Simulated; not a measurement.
A geometry optimisation was started from the structure below. Si6, start arrangement: chair.

```xyz
6

Si     2.0877     0.0000     0.3776
Si     1.0439     1.8080    -0.3776
Si    -1.0439     1.8080     0.3776
Si    -2.0877     0.0000    -0.3776
Si    -1.0439    -1.8080     0.3776
Si     1.0439    -1.8080    -0.3776
```
Charge 0, spin multiplicity 1.

Calculation: PBE0-D3(BJ)/def2-TZVP, restricted.

After 10 energy evaluations the energy has fallen by 63.9 kcal/mol and the atoms rearrange to a network that is three-dimensional, 7 bonds (4 Si with 2 neighbours, 2 Si with 3 neighbours). Against the start: Newly counted as bonds: Si3–Si6 (4.24 → 2.53 Å). The end point (C2h): first-order saddle, 132i cm⁻¹. The lowest imaginary mode moves mainly Si3, Si6, Si4, Si1, Si2.
Displaced along the imaginary mode, the structure relaxes by a further 8.65 kcal/mol and now the atoms rearrange to a network that is three-dimensional, 9 bonds (2 Si with 2 neighbours, 3 Si with 3 neighbours, 1 Si with 5 neighbours). Newly counted as bonds: Si1–Si3 (2.93 → 2.42 Å), Si3–Si5 (2.93 → 2.42 Å). The end point (Cs): minimum.

Final geometry:
Bond lengths (Å): Si1–Si2 2.267, Si1–Si3 2.420, Si1–Si6 2.318, Si2–Si3 2.293, Si3–Si4 2.293, Si3–Si5 2.420, Si3–Si6 2.612, Si4–Si5 2.267, Si5–Si6 2.318; angles (°): Si2–Si1–Si3 58.5, Si2–Si1–Si6 111.9, Si3–Si1–Si6 66.9, Si1–Si2–Si3 64.1, Si1–Si3–Si2 57.4, Si1–Si3–Si4 152.8, Si1–Si3–Si5 95.6, Si1–Si3–Si6 54.7, Si2–Si3–Si4 149.0, Si2–Si3–Si5 152.8, Si2–Si3–Si6 101.3, Si4–Si3–Si5 57.4, Si4–Si3–Si6 101.3, Si5–Si3–Si6 54.7, Si3–Si4–Si5 64.1, Si3–Si5–Si4 58.5, Si3–Si5–Si6 66.9, Si4–Si5–Si6 111.9, Si1–Si6–Si3 58.4, Si1–Si6–Si5 101.3, Si3–Si6–Si5 58.4.

Another start of this set ends 3.75 kcal/mol lower at this level (three-dimensional, 9 bonds (2 Si with 2 neighbours, 2 Si with 3 neighbours, 2 Si with 4 neighbours); C2). The multiplicity was held at 1; other spin states were not compared, and one may lie lower. Bonds are judged by distance (1.2 times the sum of covalent radii, 1.32 for bridging hydrogen, 1.5 where pieces are held stiffly; atoms across a flat four-ring of two O, N, S or halogen bridges, and doubly bridged s-block atoms, are not joined).
